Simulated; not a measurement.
The numbers below are computed, except where a source is named.
Neutral radium, 88 electrons, occupied as [Rn] 7s2. Level of theory: non-relativistic Kohn-Sham, PBE, spin-polarised, spherical densities, point nucleus; relativity is left out, which matters for an element this heavy (a radial shooting solver on a logarithmic mesh with Libxc functionals).

Unscreened Slater integrals over Kohn-Sham orbitals (eV). They are taken over the spin-up orbitals.

F0(7s,7s): 4.6963
F0(7s,6p): 5.8328
G1(7s,6p): 0.38186
F0(7s,6s): 5.9023
G0(7s,6s): 0.21340
F0(7s,5d): 6.1320
G2(7s,5d): 0.14490
F0(6p,6p): 11.437
F2(6p,6p): 6.2607
F0(6p,6s): 12.135
G1(6p,6s): 8.2701
F0(6p,5d): 14.077
F2(6p,5d): 4.3961
G1(6p,5d): 1.2127
G3(6p,5d): 1.1792
F0(6s,6s): 13.020
F0(6s,5d): 15.691
G2(6s,5d): 1.8574
F0(5d,5d): 24.856
F2(5d,5d): 13.207
F4(5d,5d): 8.9727

Run time: the calculation behind this needed 0.2 s on one thread (processor not recorded).
